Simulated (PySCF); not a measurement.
Screening by computed properties: pick the candidate that meets the target.

Each SMILES stands for a single optimised conformer of the isolated species, non-relativistic unless stated. Electronic properties by PySCF.

Dipoles, sizes and rotational constants follow the conformer. The torsions of the flexible species, by atom-mapped SMILES:
- `[CH3:1]/[CH:2]=[CH:3]/[P:4]=[CH:5]/[CH:6]([CH3:7])[CH3:8]`: C2–C3–P4–C5 180°, P4–C5–C6–C7 -119°
- `[CH2:1]=[CH:2]/[P:3]=[CH:4]\[C:5]([CH3:6])([CH3:7])[CH3:8]`: C1–C2–P3–C4 -134°, P3–C4–C5–C6 -74°
- `[CH:1]#[C:2][CH2:3][SiH2:4][NH:5][SiH2:6][C:7]([F:8])([F:9])[F:10]`: C2–C3–Si4–N5 178°, C3–Si4–N5–Si6 180°, Si4–N5–Si6–C7 -11°, N5–Si6–C7–F8 -63°
- `[CH2:1]=[CH:2][CH2:3][P@@:4](=[CH2:5])([CH3:6])[CH:7]=[CH2:8]`: C1–C2–C3–P4 99°, C2–C3–P4–C5 -176°, C3–P4–C7–C8 148°
- `[CH3:1][CH2:2][S:3][c:4]1[cH:5][cH:6][c:7]([F:8])[cH:9][cH:10]1`: C1–C2–S3–C4 67°, C2–S3–C4–C5 -162°
- `[CH2:1]=[C:2]([CH3:3])/[P:4]=[P:5]/[C@@H:6]([CH3:7])[CH2:8][CH3:9]`: C1–C2–P4–P5 -179°, P4–P5–C6–C7 142°, P5–C6–C8–C9 174°
- `[CH3:1][C:2]1=[CH:3][C:4]([C:5]([F:6])([F:7])[F:8])=[CH:9][P@@H+:10]1[CH3:11]`: C3–C4–C5–F6 55°
- `[CH3:1][CH2:2][CH2:3][CH2:4][P:5]1[CH:6]=[C:7]1[CH3:8]`: C1–C2–C3–C4 -64°, C2–C3–C4–P5 81°, C3–C4–P5–C6 49°

Problem. Wanted: HOMO–LUMO gap between 4.4 eV and 5.1 eV (PBE0/pcSseg-1) and dipole moment below 2.4 D (PBE0/pcSseg-1), at GFN2-xTB geometries. Which candidate meets both?
A. `N#CC1=CSC=C1`
B. `C[C@@H](CC)/P=P/C(=C)C`
C. `CCSc1ccc(F)cc1`
D. `C=CC[P@@](=C)(C)C=C`
E. `C/C=C/P=C/C(C)C`
F. `C=C/P=C\C(C)(C)C`
G. `[SiH2](N[SiH2]CC#C)C(F)(F)F`

Solution. E. Computed values:
| species | HOMO–LUMO gap | dipole moment |
| --- | --- | --- |
| C[C@@H](CC)/P=P/C(=C)C | 4.26 eV | 0.17 D |
| C=CC[P@@](=C)(C)C=C | 4.59 eV | 2.62 D |
| C/C=C/P=C/C(C)C | 5.05 eV | 1.19 D |
| C=C/P=C\C(C)(C)C | 5.24 eV | 1.67 D |
| CCSc1ccc(F)cc1 | 5.51 eV | 2.13 D |
| N#CC1=CSC=C1 | 6.16 eV | 4.22 D |
| [SiH2](N[SiH2]CC#C)C(F)(F)F | 7.49 eV | 3.34 D |

Problem. Wanted: smallest rotational constant below 0.4 GHz (GFN2-xTB) and HOMO energy below -7 eV (PBE0/pcSseg-1), at GFN2-xTB geometries. Which candidate meets both?
A. `C=C/P=C\C(C)(C)C`
B. `C=CC[P@@](=C)(C)C=C`
C. `C/C=C/P=C/C(C)C`
D. `C#CC[SiH2]N[SiH2]C(F)(F)F`
E. `CC1=CP1CCCC`
F. `CC1=CC(C(F)(F)F)=C[P@@H+]1C`

Solution. D. Computed values:
```
                    species  smallest rotational constant  HOMO energy
  C#CC[SiH2]N[SiH2]C(F)(F)F                     0.376 GHz     -7.62 eV
CC1=CC(C(F)(F)F)=C[P@@H+]1C                     0.490 GHz    -12.09 eV
            C/C=C/P=C/C(C)C                     0.584 GHz     -6.42 eV
                CC1=CP1CCCC                     0.865 GHz     -6.24 eV
           C=C/P=C\C(C)(C)C                     0.942 GHz     -6.82 eV
        C=CC[P@@](=C)(C)C=C                     1.002 GHz     -5.19 eV
```

Time and hardware: 9 timed runs behind this (PBE0/pcSseg-1 NMR shielding; inputs of 10 to 23 atoms) took 13 s to 2.3 min of wall time each (median 59 s), on one thread of various Arm Neoverse and Intel Xeon processors (where recorded). Some hosts were shared with other jobs.
